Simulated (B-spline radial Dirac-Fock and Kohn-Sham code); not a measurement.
The N6-O45O45 Auger spectrum of Cf³⁺

System: Cf³⁺, configuration [Rn] 5f8 6d1 (not the ground configuration).

Input of the calculation (task.json; shells as n, l, electrons):

```json
{"items": [{
  "Z": 98,
  "q": 3,
  "cfg": [[1, 0, 2], [2, 0, 2], [2, 1, 6], [3, 0, 2], [3, 1, 6], [3, 2, 10], [4, 0, 2], [4, 1, 6], [4, 2, 10], [4, 3, 14], [5, 0, 2], [5, 1, 6], [5, 2, 10], [5, 3, 8], [6, 0, 2], [6, 1, 6], [6, 2, 1]],
  "A": 251,
  "rrms": 5.8435,
  "do": ["binding", "quiet", "double"]
}]}
```

Command: `python xray_run.py task.json out`

These are calculated numbers from an atomic code on a B-spline grid; the model is Dirac-Fock ΔSCF + Breit + QED. The two-hole levels come from diagonalising the Coulomb interaction among the jj configurations; intensities are independent-particle Coulomb rates. Kinetic energies are from the vacuum level. No correlation. Open outer shells are spectators and are not coupled to the holes.

```
kinetic energy (eV)  J  leading jj holes (weight)  leading LS term (weight)
              190.1  0                O4O4 (0.98)                ¹S0 (0.55)
              196.1  2                O4O4 (0.99)                ³F2 (0.57)
              206.3  4                O4O5 (0.99)                ¹G4 (0.88)
              206.8  1                O4O5 (1.00)                ³P1 (1.00)
              207.8  2                O4O5 (0.99)                ³P2 (0.51)
              210.0  3                O4O5 (1.00)                ³F3 (1.00)
              215.6  0                O5O5 (0.98)                ³P0 (0.55)
              220.1  2                O5O5 (1.00)                ¹D2 (0.49)
              222.2  4                O5O5 (0.99)                ³F4 (0.88)
```

The intensity is shared as follows: 206.3 eV 48.1 %, 196.1 eV 20.9 %, 210.0 eV 8.8 %, 220.1 eV 7.3 %, 190.1 eV 6.1 %, 222.2 eV 4.7 %, 207.8 eV 2.9 %, 206.8 eV 0.6 %, 215.6 eV 0.6 %.

The strongest line, by its leading LS label ¹G4, lies at 206.3 eV. The mean weight of the leading component is 0.99 in jj and 0.72 in LS coupling, so jj labels describe these levels better.
